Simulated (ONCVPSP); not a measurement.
Pseudopotential generation for Pt: ONCV, LDA (Perdew-Wang 92), scalar-relativistic.

* Element: platinum
* Generator: ONCVPSP 4.0.1
* Type: optimised norm-conserving Vanderbilt (ONCV)
* Functional: LDA (Perdew-Wang 92)
* Relativity: scalar-relativistic
* Frozen core: [Kr] 4d10
* Valence charge: 32
* Reference configuration: 4f14 5s2 5p6 5d9 6s0.5 6p0.5
* Partial waves: 5s+6s: rc 1.45 bohr, ncon 3, nbas 6, qcut 9.1 1/bohr, 2 projectors; 5p+6p: rc 1.55 bohr, ncon 5, nbas 9, qcut 6.9 1/bohr, 2 projectors; 5d: rc 1.40 bohr, ncon 5, nbas 8, qcut 6.9 1/bohr, 2 projectors, debl 2.4 Ha; 4f: rc 0.95 bohr, ncon 3, nbas 8, qcut 21.8 1/bohr, 1 projector
* Local potential: polynomial inside 0.75 bohr (lpopt 2, dvloc0 4 Ha)
* Core correction: Teter function, fcfact 5.25, rcfact 1.1

All-electron outer shells of the reference configuration (LDA (PZ), scalar-relativistic, ld1.x):

| shell | level (eV) | outermost node (bohr) | outermost maximum (bohr) |
| --- | --- | --- | --- |
| 4p | -520.33 | 0.22 | 0.41 |
| 4d | -307.84 | 0.20 | 0.42 |
| 5s | -103.26 | 0.49 | 0.87 |
| 4f | -71.56 | – | 0.38 |
| 5p | -57.36 | 0.53 | 0.98 |
| 5d | -7.40 | 0.57 | 1.26 |
| 6s | -6.76 | 1.14 | 2.35 |
| 6p | -1.57 | 1.36 | 3.47 |

Question: Does the generator finish with these settings?

Answer: Yes, a potential is produced and its reference levels are reproduced.

Question: Estimate the cutoffs (Ha) at which the residual kinetic energy of the hardest occupied pseudo-wave falls to 1 and 0.1 mHa per electron.

Answer: 181 Ha and 198 Ha.

Question: Does the potential have ghost states?

Answer: No bound ghost flagged; GHOST(+) flagged for s at 140.0 eV.

Question: Which valence shell sets the plane-wave cutoff?

Answer: 4f: 181 Ha for 1 mHa per electron, against 30 Ha for 5s.

Its largest configuration-test error is -142 meV (4f14 5s1 5p6 5d9 6s1 6p0). 1 of 4 tests not solved or not reliable.

The ONCVPSP run behind this took 4.5 s of wall time on one thread (processor not recorded).
